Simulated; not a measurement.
Reactions of `N[SiH]([SiH3])BF`.

Program: an electronic-structure code. Geometries: PBE0-D4/def2-TZVP. ΔE: electronic, gas phase. CBS: MP2 limit from def2 TZ/QZ plus the TZ coupled-cluster correction, frozen cores. This one scheme is used for every species. For Ge outer-core shells are correlated without core-valence functions, which leaves a few kJ/mol of doubt a bond. Scalar relativity is left out up to krypton. One conformer a species, not always the lowest.

(1) Order these by ΔE at CCSD(T)/CBS, lowest first. (Best estimate.)
A. `N[SiH]([SiH3])BF` + `B[SiH2]O` → `B[SiH2]OBF` + `N[SiH2][SiH3]`
B. `N[SiH]([SiH3])BF` + `N[SiH2][SiH2]Cl` → `N[SiH2][SiH2][SiH3]` + `N[SiH](Cl)BF`
C. `N[SiH]([SiH3])BF` + `CS[SiH2][SiH3]` → `CS[SiH](N)[SiH3]` + `FB[SiH2][SiH3]`
D. `N[SiH]([SiH3])BF` + `BC` → `CBBF` + `N[SiH2][SiH3]`
E. `N[SiH]([SiH3])BF` + H₂ → `N[SiH2][SiH3]` + `BF`
F. `N[SiH]([SiH3])BF` + `CBNC` → `C[SiH](N)BF` + `CNB[SiH3]`
G. `N[SiH]([SiH3])BF` + `N[SiH2]O[SiH3]` → `N[SiH]([SiH3])[SiH3]` + `N[SiH2]OBF`
H. `N[SiH]([SiH3])BF` + `[OH][Ge][O][SiH3]` → `[SiH3][O][Ge][O][SiH3]` + `N[SiH2]BF`

Largest T1 diagnostic: 0.015, for `[OH][Ge][O][SiH3]`.

Answers

(1) A (-180.5 kJ/mol), H (-95.0 kJ/mol), G (-76.8 kJ/mol), E (-44.0 kJ/mol), B (-29.0 kJ/mol), C (-19.8 kJ/mol), D (-1.5 kJ/mol), F (+16.4 kJ/mol).

Wall times of runs on species here: PBE0-D4/def2-TZVP vibrational analysis (16 runs), 0.15 s to 4.6 min each. They ran on 2 to 4 threads of various AMD EPYC and Arm Neoverse processors (where recorded), plus one NVIDIA H100 GPU for one of the runs. Some shared hosts and GPUs; development build.
